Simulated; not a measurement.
Reactions of FGe2H5 (`[F][GeH2][GeH3]`).

Program: an electronic-structure code. Geometries: PBE0-D4/def2-TZVP. ΔE: electronic, gas phase. CCSD(T)/CBS is the MP2 limit (def2-TZVPP, def2-QZVPP) plus CCSD(T) − MP2 in def2-TZVPP, frozen cores. This one scheme is used for every species. Functionals use def2-TZVPP. For Ga, Ge outer-core shells are correlated without core-valence functions, which leaves a few kJ/mol of doubt a bond. Scalar relativity is left out up to krypton. Each species was taken in one conformer, which may not be the lowest.

| reaction | CCSD(T)/CBS(def2) (eV) |
| --- | --- |
| `[F][GeH2][GeH3]` + `N=C(F)CO` → `[OH][GeH]([F])[GeH3]` + `CC(=N)F` | -1.41 |
| `[F][GeH2][GeH3]` + `NCF` → `[F][GeH3]` + `N[CH](F)[GeH3]` | ? |
| `[F][GeH2][GeH3]` + `BOC(C)=O` → `CC(=O)[O][GeH3]` + `[BH2][GeH2][F]` | ? |
| `[F][GeH2][GeH3]` + `CC[O][GaH2]` → `[F][GeH2][GaH2]` + `CC[O][GeH3]` | 0.39 |
| `[F][GeH2][GeH3]` + `[SiH3]S` → `[F][GeH2][SiH2]S` + GeH₄ | 0.17 |
| `[F][GeH2][GeH3]` + `[SiH3][GeH2][GeH2][GeH3]` → `[GeH3][GeH2][GeH2][GeH2][GeH3]` + `F[SiH3]` | -1.10 |
| `[F][GeH2][GeH3]` + `C=C(S)CF` → `F[CH2][GeH2][GeH3]` + `C=C(F)S` | 1.44 |
| `[F][GeH2][GeH3]` + `BO` → `B[O][GeH2][F]` + GeH₄ | -0.11 |
| `[F][GeH2][GeH3]` + `CBN(C)C` → `[CH3][GeH]([F])[GeH3]` + `BN(C)C` | -0.05 |
| `[F][GeH2][GeH3]` + `[Cl][GaH2]` → `[Cl][GaH][GeH3]` + `[F][GeH3]` | ? |

(1) Fill in the missing values. (An estimate is asked.)

Largest T1 diagnostic: 0.015, for `BOC(C)=O`.

Results:

(1) The calculation gave: `[F][GeH2][GeH3]` + `NCF` → `[F][GeH3]` + `N[CH](F)[GeH3]`: +0.64 eV; `[F][GeH2][GeH3]` + `BOC(C)=O` → `CC(=O)[O][GeH3]` + `[BH2][GeH2][F]`: +1.17 eV; `[F][GeH2][GeH3]` + `[Cl][GaH2]` → `[Cl][GaH][GeH3]` + `[F][GeH3]`: -0.15 eV.

Wall times of runs on species here (4 to 17 atoms): PBE0-D4/def2-TZVPP single point (29 runs), 0.55 to 8 s each on 2 to 6 threads, plus one NVIDIA H100 GPU for 2 of the runs; PBE0-D4/def2-TZVP vibrational analysis (23 runs), 6 s to 5 min each on 2 to 4 threads, plus one NVIDIA H100 GPU for 2 of the runs. They ran on various AMD EPYC, Arm Neoverse and Intel Xeon processors (where recorded). Some hosts and some GPUs were shared, so the times are rough. The program was a development build.
